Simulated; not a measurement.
Consider the formal hydrolysis of a C–N bond: `NCc1ccccc1` + H₂O → `OCc1ccccc1` + NH₃.

Calculated with an electronic-structure code (gas phase, PBE0-D4/def2-TZVP geometries, no zero-point term in ΔE). CCSD(T)/CBS adds triple-zeta CCSD(T) − MP2 to the extrapolated MP2 energy (def2 sets, frozen cores). This one scheme is used for every species. DFT in def2-TZVPP. One conformer a species, not always the lowest.

`NCc1ccccc1`:

Cartesian coordinates in Å:
```
N -0.092 -0.834 2.603
C 0.925 -0.409 1.647
C 0.400 -0.041 0.284
C 0.001 1.262 0.002
C -0.546 1.589 -1.230
C -0.699 0.612 -2.203
C -0.297 -0.689 -1.938
C 0.249 -1.009 -0.705
H -0.593 -1.635 2.236
H -0.781 -0.100 2.719
H 1.455 0.445 2.079
H 1.657 -1.216 1.554
H 0.126 2.032 0.758
H -0.848 2.610 -1.433
H -1.123 0.866 -3.168
H -0.403 -1.455 -2.698
H 0.569 -2.028 -0.506
```

H₂O:

Cartesian coordinates in Å:
```
O 0.090 -0.218 -0.310
H -0.770 -0.119 0.105
H 0.680 0.337 0.205
```

`OCc1ccccc1`:

Z-matrix (Å, degrees):
```
C
C 1 1.505
O 1 1.410 2 113.8
H 1 1.094 2 109.9 3 117.8
H 1 1.098 2 109.3 3 -125.2
C 2 1.390 1 120.6 3 144.1
C 2 1.392 1 120.5 3 -36.8
H 3 0.961 1 108.0 2 -55.7
C 6 1.387 2 120.7 1 178.6
H 6 1.086 2 119.4 1 -1.7
C 7 1.386 2 120.5 1 -179.0
H 7 1.084 2 119.1 1 1.5
C 9 1.386 6 120.0 2 0.5
H 9 1.084 6 119.9 2 179.9
H 11 1.084 7 119.8 2 -179.9
H 13 1.084 9 120.2 6 179.6
```

NH₃:

Cartesian coordinates in Å:
```
N -0.049 0.193 -0.200
H -0.869 0.028 0.370
H 0.223 -0.700 -0.595
H 0.695 0.479 0.425
```

```
         level  ΔE (kJ/mol)
     r2SCAN-D4          7.3
        B97M-V          5.1
  CAM-B3LYP-D4          6.9
        revPBE          7.1
        r2SCAN          6.6
       r2SCAN0          7.9
 HF/def2-TZVPP          3.8
MP2/def2-TZVPP         15.2
```

Q: What does CCSD(T)/CBS give? (Best estimate.)

A: The calculation gave: +14.1 kJ/mol. The listed levels differ from it by -6.8, -9.0, -7.2, -7.0, -7.5, -6.2, -10.3, 1.1 kJ/mol.

Largest T1 diagnostic among the species: 0.010.

In def2-TZVPP, CCSD(T) changes the Hartree–Fock value by +7.4 kJ/mol (the triples alone add +0.7 kJ/mol) and MP2 changes it by +11.4 kJ/mol. At CCSD(T), def2-SVP lies −8.2 kJ/mol from the extrapolated value and def2-TZVPP −2.9 kJ/mol. The D4 term adds +3.4 kJ/mol with B3LYP and +2.0 kJ/mol with PBE0; it sums over pairs of atoms, weighted by their polarisabilities, and B3LYP, whose exchange is more repulsive, gets the larger term.

B3LYP here is the variant with VWN-RPA as its local correlation; programs differ in this.

CCSD(T)/CBS has its own doubt, a few kJ/mol and more with outer-core shells, so smaller differences from it don't rank the levels.

Wall-clock times of runs on species here (3 to 17 atoms): PBE0-D4/def2-TZVPP single point (4 runs), 0.2 to 7.5 s each on 2 threads, plus one NVIDIA H100 GPU for 2 of the runs; B3LYP-D4/def2-TZVPP single point (4 runs), 0.25 to 9 s each on 2 threads, plus one NVIDIA H100 GPU for 2 of the runs; B97M-V/def2-TZVPP single point (4 runs), 0.55 to 9.5 s each on 2 threads, plus one NVIDIA H100 GPU for 2 of the runs; PBE0-D4/def2-TZVP relaxation (4 runs), 0.8 to 37 s each on 2 threads, plus one NVIDIA H100 GPU for 2 of the runs. The processor was AMD EPYC 7R13 (where recorded). Some hosts and some GPUs were shared, and the program was a development build.
